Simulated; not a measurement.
Single points on NiCp(allyl) (C8H10Ni).

```yaml
crystal:
  periodic: [false, false, false]
  atoms:
    - {symbol: Ni, position_ang: [-0.030544, -0.007423, -0.190898]}
    - {symbol: C, position_ang: [-0.660664, 0.997853, 1.507037]}
    - {symbol: C, position_ang: [0.775812, 0.944202, 1.572773]}
    - {symbol: C, position_ang: [1.154799, -0.405959, 1.578017]}
    - {symbol: C, position_ang: [-0.043840, -1.195838, 1.504869]}
    - {symbol: C, position_ang: [-1.168874, -0.327075, 1.552479]}
    - {symbol: H, position_ang: [-1.255688, 1.910203, 1.491331]}
    - {symbol: H, position_ang: [1.441340, 1.806089, 1.584506]}
    - {symbol: H, position_ang: [2.171398, -0.795902, 1.592297]}
    - {symbol: H, position_ang: [-0.079869, -2.284528, 1.488737]}
    - {symbol: H, position_ang: [-2.216576, -0.621703, 1.552035]}
    - {symbol: C, position_ang: [0.102997, -1.211234, -1.751883]}
    - {symbol: C, position_ang: [0.488478, 0.119014, -2.041901]}
    - {symbol: C, position_ang: [-0.464992, 1.123560, -1.752120]}
    - {symbol: H, position_ang: [-0.921550, -1.542298, -1.960106]}
    - {symbol: H, position_ang: [0.856667, -2.004047, -1.768996]}
    - {symbol: H, position_ang: [1.537942, 0.374262, -2.228536]}
    - {symbol: H, position_ang: [-1.527077, 0.946857, -1.960432]}
    - {symbol: H, position_ang: [-0.159769, 2.174000, -1.769200]}
basis:
  gaussian: {orbitals: def2-SVP, initial_orbitals: start.molden}
hamiltonian: {xc: pbe, dispersion: d4}
scf: {omitted_lower_state_checks: [starts]}
output: {orbitals: {seedname: orbitals}}
```

The file start.molden holds the orbitals of an earlier run on this structure, at another level or in another basis.

```sh
$ dft run in.yaml --threads 4 --pin off --events-out ev --progress --plain --max-ram 8704MiB
```

It prints (some lines left out):

```
Functional definition: PBE
2236 factors; their error is unknown
mean field evaluation 1: about -49473.8632 eV, gradient 1.2e1 eV
mean field evaluation 2: about -49474.2948 eV, gradient 7.7e-1 eV
mean field evaluation 4: about -49474.1786 eV, gradient 4.4e-1 eV
mean field evaluation 8: about -49474.1791 eV, gradient 1.1e-5 eV
mean field -49474.17908749 eV, -1818.1425466623 hartree, gradient 1.1e-5 eV, S^2 0.000000; 0 other end points of the search recorded, 0 dependent functions left out
reference -49474.17914467 eV, -1818.1425487637 hartree; 43, 43 occupied and 150, 150 virtual orbitals, 2236 factors
Total energy: -49474.73439306 eV, -1818.1629537654 hartree
Checks for a lower state left out: starts
```

Run time 6 s (4 threads of Arm Neoverse N1 on a shared host).

As the first input, with `hamiltonian: {xc: pbe0, dispersion: d4}` (abridged; 9.5 s):

```
Functional definition: PBE0
mean field -49474.47375708 eV, -1818.1533755699 hartree, gradient 2.5e-5 eV, S^2 0.000000
Total energy: -49474.94827767 eV, -1818.1708138801 hartree
Checks for a lower state left out: starts
```

As the first input, with `gaussian: {orbitals: STO-3G}`, `hamiltonian: {xc: hf}` (abridged; 1.4 s):

```
Functional definition: HF
mean field evaluation 16: about -48840.8532 eV, gradient 3.1e-2 eV
mean field -48840.83988808 eV, -1794.8677603767 hartree, gradient 2.3e-5 eV, S^2 0.000000
Total energy: -48840.83988808 eV, -1794.8677603767 hartree
Checks for a lower state left out: starts
```

First input, but with `gaussian: {orbitals: def2-TZVP, initial_orbitals: start.molden}`, `hamiltonian: {xc: pbe}`, `correlation: {method: rpa}` and without the key `output` (abridged; 39 s):

```
Functional definition: PBE
mean field -49489.03897292 eV, -1818.6886373795 hartree, gradient 9.3e-6 eV, S^2 0.000000
13 core orbitals not correlated: weight in the atoms' cores, before any rotation towards them, 1.000 or more for the frozen orbitals, at most 0.000 for the correlated occupied ones
Total energy: -49482.44888593 eV, -1818.4464561494 hartree
Checks for a lower state left out: starts
```

As the first input, with `gaussian: {orbitals: def2-TZVP, initial_orbitals: start.molden}`, `hamiltonian: {xc: {name: r2SCANh}, dispersion: d4}` (abridged; 33 s):

```
Functional definition: r2SCANh
mean field -49499.90559226 eV, -1819.0879782743 hartree, gradient 1.3e-5 eV, S^2 0.000000
Total energy: -49500.06160917 eV, -1819.0937117903 hartree
Checks for a lower state left out: starts
```

As the first input, with `gaussian: {orbitals: def2-TZVP, initial_orbitals: start.molden}`, `hamiltonian: {xc: r2scan, dispersion: d4}` (abridged; 24 s):

```
Functional definition: r2SCAN
mean field -49501.23511447 eV, -1819.1368373145 hartree, gradient 1.3e-5 eV, S^2 0.000000
Total energy: -49501.38225934 eV, -1819.1422447888 hartree
Checks for a lower state left out: starts
```

The first input with `gaussian: {orbitals: def2-TZVP, initial_orbitals: start.molden}`, `hamiltonian: {xc: {name: wB97X-V}}` (abridged; 48 s):

```
Functional definition: wB97X-V
mean field -49499.22167071 eV, -1819.0628446210 hartree, gradient 1.7e-5 eV, S^2 0.000000
Total energy: -49499.22166820 eV, -1819.0628445287 hartree
Checks for a lower state left out: starts
```

Geometry: PBE0-D4/def2-SVP.

Correlated methods freeze 13 core orbitals; core or outer-core shells of Ni are correlated, in sets that lack core-valence functions. The restricted singlet is unstable towards broken spin symmetry in Hartree–Fock (as tested in another run); at HF/STO-3G this wasn't settled.
